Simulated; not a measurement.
Successive ionisation energies (eV) of one element, from differences of total energies of ions in their ground configurations, starting at charge 44: 2161.3, 2237.5, 2314.6, 2392.5, 2801.2, 2874.0, 2947.1, 3020.5, 3094.2, 3187.5, 3263.6, 3339.9, 3416.6, 3493.4, 3930.8, 4006.0, 4080.5, 4176.4, 4253.3, 4329.2, 4831.3, 4919.6. Method: scalar-relativistic Kohn-Sham, BLYP, spin-polarised, spherical densities, finite nucleus; open shells are filled with parallel spins first (spin-orbit coupling, left out, can overturn this in heavy ions); Fermi nuclear charge, rms radius 5.8948 fm; computed with a radial shooting solver on a logarithmic mesh with Libxc functionals. Which element is it?

Answer. Plutonium (Z = 94). The first species listed is Pu44+ in [Kr] 4d10 4f4, the last Pu65+ in [Ar] 3d10 4s1.

Cost: 23 timed runs behind this took 0.15 to 0.22 s of wall time each (median 0.2 s), on one thread (processor not recorded).
